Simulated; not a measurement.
Total energies of C₃H₃IS (`C=C=C(S)I`).

Cartesian coordinates in Å:
```
C -0.0586 1.4752 -0.6506
C 0.1608 0.2676 -0.2182
C 0.3702 -0.9338 0.2171
S -0.6611 -1.8916 1.2659
I 2.1178 -1.9543 -0.3322
H 0.2836 2.3451 -0.0966
H -0.5870 1.6546 -1.5830
H -1.6257 -0.9628 1.3977
```

The species carries charge 0 and has multiplicity 1. Correlated methods include outer-core shells of I, which these sets cover unevenly. I takes the def2 core potential. The structure was optimised at the PBE0-D4/def2-TZVP level. It is one conformer, not always the lowest. Basis def2-TZVPP.

RPA on PBE orbitals: Hartree–Fock energy of these orbitals -809.46234 Eh, correlation -1.66247 Eh (frozen core).

```tsv
functional	energy without D4 (Eh)	D4 term (kJ/mol)
LDA (SPW92)	-809.15235	–
BLYP	-811.90923	-51.5
r2SCAN	-812.02709	-5.6
B97M-V	-811.89718	–
PBE0	-811.73878	-20.3
r2SCAN0	-811.97900	-6.8
CAM-B3LYP	-811.95076	-21.0
LC-ωPBE	-811.83257	–
ωB97X-V	-811.89558	–
B2PLYP	-811.61035	–
```

**Question.** Give the same for PBE, revPBE, B3LYP, r2SCANh, HSE06 (plane-wave form), BHLYP, ωB97M-V, PBE-QIDH. (Estimate.)

**Answer.** The calculation gave: 
```tsv
functional	energy without D4 (Eh)	D4 term (kJ/mol)
PBE	-811.67765	-23.7
revPBE	-811.95001	-65.5
B3LYP	-812.12343	-38.8
r2SCANh	-812.00737	-6.1
HSE06 (plane-wave form)	-811.72362	-19.1
BHLYP	-811.87833	-32.4
ωB97M-V	-811.91952	–
PBE-QIDH	-811.47625	–
```

B3LYP takes the VWN-RPA correlation (the form of Gaussian; ORCA's B3LYP/G). HSE06 is the plane-wave form, built on full-range PBE exchange. The double hybrids freeze the cores in their second-order part.

LC-ωPBE has ω = 0.4 bohr⁻¹.

Wall times of runs on this molecule (8 atoms): LC-wPBE/def2-TZVPP single point, 2.9 s; PBE0-D4/def2-TZVPP single point, 3.1 s; B97M-V/def2-TZVPP single point, 9 s; wB97M-V/def2-TZVPP single point, 14 s; PBE0-D4/def2-TZVP relaxation, 33 s; PBE0-D4/def2-TZVP vibrational analysis, 2.5 min. They ran on 4 threads of Arm Neoverse V1. The hosts were shared with other jobs. The program was a development build.
